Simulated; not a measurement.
The gradient vanishes at this geometry of [AlH3]+.

```xyz
4

Al     0.1352    -0.4733     0.0030
H      0.6051    -0.4772     1.4688
H     -0.4832     1.6920    -0.0107
H     -0.2571    -0.7416    -1.4611
```
Charge +1, spin multiplicity 2.

Q: Is this stationary point a minimum or a saddle point for Hartree-Fock/def2-TZVP, unrestricted? Give the evidence from the Hessian.

A: Minimum. Harmonic wavenumbers (cm⁻¹): 337, 455, 590, 642, 2131, 2208. At this point <S²> = 0.75.
